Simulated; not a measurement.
Neutral palladium, configuration [Ar] 3d10 4s2 4p5 4d10 4f1 (not the ground configuration).

All-electron calculation, scalar-relativistic Kohn-Sham, PBE, spin-polarised, spherical densities, finite nucleus; open shells are filled with parallel spins first (spin-orbit coupling, left out, can overturn this in heavy ions); Fermi nuclear charge, rms radius 4.5318 fm. Program: a radial shooting solver on a logarithmic mesh with Libxc functionals.

Energy parts (eV):
part                       energy
total                 -137247.133
kinetic                142353.994
electron-nucleus      -331158.560
Hartree                 55461.617
exchange-correlation    -3904.184

Orbitals (lengths in bohr, moments of r in powers of bohr):
orbital  occ.  eigenvalue (eV)      <r^4>
1s up       1        -24178.78  4.883e-06
1s down     1        -24178.56  4.883e-06
2s up       1        -3540.483  0.0008749
2s down     1        -3540.330  0.0008748
2p up       3        -3175.698  0.0006269
2p down     3        -3175.471  0.0006269
3s up       1        -648.2834    0.04158
3s down     1        -648.0482    0.04154
3p up       3        -528.3320    0.04472
3p down     3        -528.0648    0.04465
3d up       5        -337.7274    0.04384
3d down     5        -337.4442    0.04373
4s up       1         -96.9311      1.523
4s down     1         -95.7469      1.537
4p up       3         -62.5212      2.378
4p down     2         -61.4246      2.422
4d up       5         -14.0278      12.55
4d down     5         -13.3072      13.73
4f up       1          -0.4810     122200

The highest occupied level is 4f up at -0.481 eV. The density falls to 0.001 e/bohr^3 at r = 3.65 bohr. Summed over all electrons, <r^2> = 338.7 bohr^2, which gives a Langevin (diamagnetic) susceptibility term of -268 x 10^-6 cm^3/mol. The spin density at the nucleus is 0.1591 e/bohr^3 (1s -0.6865, 2s 0.1169, 3s 0.2662, 4s 0.4625). Spin moment in Bohr magnetons: 2. The electron density at the nucleus is 1.36e+05 e/bohr^3 (large components only).

Run time: the run behind this needed 0.45 s (wall time) on one thread (processor not recorded).
